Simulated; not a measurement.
Input (RI-MP2/def2-QZVPP):
A basis named .json is the Basis Set Exchange file of that set.

Input:
```yaml
crystal:
  periodic: [false, false, false]
  atoms:
    - {symbol: Ag, position_ang: [-0.00000000, -0.00000000, -1.43375140]}
    - {symbol: I, position_ang: [0.00000000, 0.00000000, 1.27143992]}
basis:
  gaussian:
    orbitals: def2-QZVPP.json
    fitting: {mean_field: def2-universal-jkfit, correlation: def2-QZVPP-RIFIT.json}
total_charge: 1
magnetization: {spin_polarized: true, initial_magnetization: 1}
correlation: {method: mp2, electrons: outside_noble_gas}
```

Output:

```
Functional definition: HF
integrals: 0.13 GiB planned
473 factors; integrals over basis functions are off by at most 5.9e0 eV
528 factors; integrals over basis functions are off by at most 2.5e0 eV
mean field: 0.49 GiB planned
mean field evaluation 1: about -12035.8678 eV, gradient 4.6e1 eV
mean field evaluation 2: about -12038.7158 eV, gradient 4.1e1 eV
mean field evaluation 4: about -12042.7965 eV, gradient 8.4e-1 eV
mean field evaluation 8: about -12042.8094 eV, gradient 2.3e-6 eV
mean field evaluation 16: about -12041.9837 eV, gradient 3.1e-6 eV
mean field evaluation 32: about -12042.7943 eV, gradient 1.4e0 eV
mean field evaluation 64: about -12041.9837 eV, gradient 1.3e-6 eV
mean field -12042.80940216 eV, -442.5650826200 hartree, gradient 2.3e-6 eV, S^2 0.761731; 9 other end points of the search recorded, 0 dependent functions left out
13 core orbitals not correlated
reference -12042.80940216 eV, -442.5650826200 hartree; 9, 8 occupied and 148, 149 virtual orbitals, 528 factors
second order -14.54638275 eV of doubles, -0.00000000 eV of singles
Total energy: -12057.35578491 eV, -443.0996523261 hartree
```

The spin state was set by rule; other spins were not relaxed.
